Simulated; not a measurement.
The numbers below are computed, except where a source is named.
Problem. These are the eigenvalues of the occupied orbitals of an atom or ion with whole-number occupations (Ry). Level of theory: Dirac Kohn-Sham, relativistic LDA (MacDonald-Vosko exchange, VWN5 correlation), spin-unpolarised, spherical densities, finite nucleus; Fermi nuclear charge, rms radius of each element as measured or else 0.836 A^(1/3) + 0.57 fm (a radial shooting solver on a logarithmic mesh with Libxc functionals).

| orbital | eigenvalue |
|---|---|
| 1s1/2 | -7522.510 |
| 2s1/2 | -1646.155 |
| 2p1/2 | -1600.791 |
| 2p3/2 | -1399.446 |
| 3s1/2 | -625.2441 |
| 3p1/2 | -606.7954 |
| 3p3/2 | -555.7384 |
| 3d3/2 | -529.0179 |

Which element is it, and in what charge state? The configuration may be excited. Open shells, if any, fill j = l - 1/2 first.

Solution. Z = 86, radon, charge +64: Rn64+ in [Ar] 3d4. The list shows which subshells hold electrons but not how many an open one holds; the 1s level, -3761.3 hartree, gives Z - s = 86.7 by -(Z - s)^2/2, which with screening and relativity narrows Z to a few neighbours, and the depths of the outer levels then fix element, charge and occupations together.

The run behind this took 0.07 s of wall time on one thread (processor not recorded).
